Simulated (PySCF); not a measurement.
Molecule: SMILES C#CC(Br)=C=O, C₄HBrO.

Mapped SMILES: `[CH:1]#[C:2][C:3]([Br:4])=[C:5]=[O:6]` (H(Xn): hydrogen on atom n).

Geometry PBE0-D3(BJ)/def2-SVP throughout; GIAO in PySCF, gas phase, one conformer, non-relativistic; equivalent atoms averaged; basis pcSseg-2.

(1) How do the absolute shieldings σ depend on the functional? (ppm; last column core-seconds on shared hosts with different chips, so compare them loosely)

(2) Which nucleus moves most, in ppm?

Results:

(1) 
```tsv
functional	kind	C5	C1	C2	C3	Br4	O6	H(C1)	core-s
HF	Hartree–Fock	-10.8	84.2	128.4	159.0	2382.5	-62.0	27.28	19
LDA	LDA	-47.4	57.6	97.6	129.1	2095.2	-115.6	26.25	31
PBE	GGA	-40.3	65.4	102.0	131.3	2107.9	-99.4	26.72	38
BLYP	GGA	-46.7	63.5	98.6	126.7	2057.8	-102.7	26.89	38
BP86	GGA	-39.9	65.4	102.2	130.6	2101.5	-98.3	26.74	38
OPBE	GGA	-27.2	73.6	110.2	136.3	2160.5	-80.3	26.78	42
KT2	GGA	-26.4	75.3	111.3	137.8	2129.2	-78.2	26.43	39
KT3	GGA	-26.4	77.4	112.2	136.1	2122.6	-72.6	26.72	39
B97-D	GGA	-35.5	70.0	105.5	130.4	2087.7	-84.7	26.89	37
B3LYP	global hybrid	-38.6	69.4	105.9	134.0	2139.2	-96.1	27.14	28
PBE0	global hybrid	-30.5	72.9	110.7	140.0	2203.8	-90.3	27.06	27
mPW1PW91	global hybrid	-31.5	72.5	110.4	138.9	2196.6	-91.2	27.11	45
WP04	global hybrid	-53.6	63.5	104.3	118.8	2022.1	-100.4	27.39	28
B97-2	global hybrid	-28.6	75.1	111.9	138.7	2181.6	-81.8	27.15	27
BHandHLYP	global hybrid	-28.1	75.9	114.8	143.7	2237.1	-85.2	27.28	28
CAM-B3LYP	range-separated hybrid	-34.3	73.6	109.2	141.3	2183.2	-92.0	27.31	40
wB97X-D	range-separated hybrid	-29.0	76.2	111.5	143.2	2199.7	-89.1	27.35	39
LC-wPBE	range-separated hybrid	-27.1	77.5	112.5	149.5	2253.3	-81.3	27.58	48
```

(2) Br4 (bromine bonded to C): from 2022.1 ppm with WP04 to 2382.5 ppm with HF. The smallest spread is 1.33 ppm, at H(C1). Proton shifts span only some 12 ppm, so a few tenths of a ppm matter as much there as several ppm in carbon.

Relativistic effects, spin–orbit coupling among them, are left out; they matter for Br and for the light atoms bonded to it.
